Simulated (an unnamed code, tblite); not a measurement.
Removing and adding an electron: Ti(NMeEt)Cl3 (C3H8Cl3NTi). Charge 0, multiplicity 1. Geometry: PBE0-D4/def2-SVP. The unnamed code, gas phase; energy differences of separate SCF runs; the oxidised species was run as a doublet alone; the reduced species was run as a doublet alone.

```xyz
16

Ti   -1.186   -1.290   -1.060
N    -0.404   -0.178    0.141
C    -1.201    0.994    0.429
C     0.894   -0.271    0.786
C     1.947    0.619    0.143
H    -1.425    1.056    1.509
H    -0.693    1.920    0.109
H    -2.165    0.950   -0.104
H     0.768   -0.012    1.854
H     1.221   -1.320    0.750
H     2.905    0.516    0.674
H     2.104    0.332   -0.908
H     1.664    1.682    0.170
Cl   -1.507   -0.118   -2.892
Cl   -3.114   -1.926   -0.214
Cl    0.193   -2.954   -1.386
```

The xTB rows come from tblite.

```csv
level,−HOMO (eV),vertical IE (eV),−LUMO (eV),vertical EA (eV),HOMO–LUMO gap (eV),IE − EA (eV),remarks
GFN1-xTB,11.76,14.36,10.18,7.58,1.58,6.79,–
GFN2-xTB,10.65,13.27,8.75,6.11,1.89,7.17,–
PBE-D4/def2-SVP,6.18,–,3.61,0.69,2.57,–,HOMO above zero (-1 doublet)
PBE-D4/def2-TZVP,6.33,8.88,3.75,–,2.58,–,–
r2SCAN-D4/def2-TZVP,6.60,8.95,3.71,–,2.89,–,–
PBE0-D4/def2-SVP,7.55,–,2.80,1.43,4.75,–,HOMO above zero (-1 doublet)
PBE0-D4/def2-TZVP,7.61,9.13,2.81,–,4.80,–,–
```

   A HOMO above zero means that the electron is unbound at that level or that self-interaction error raises the level; the energy of removing that electron tells which. Raw xTB energy differences between charge states are shifted by several eV; the methods need an empirical correction for them. Sets without diffuse functions give affinities that are too small.

Timing: 16 timed runs behind this (inputs of 16 atoms), on Arm Neoverse V2. Among them: r2SCAN-D4/def2-TZVP single point in the unnamed code (2 runs), 16 to 36 s each on 4 threads. The times give a sense of scale. The hosts were shared with other jobs. The unnamed code was a development build.
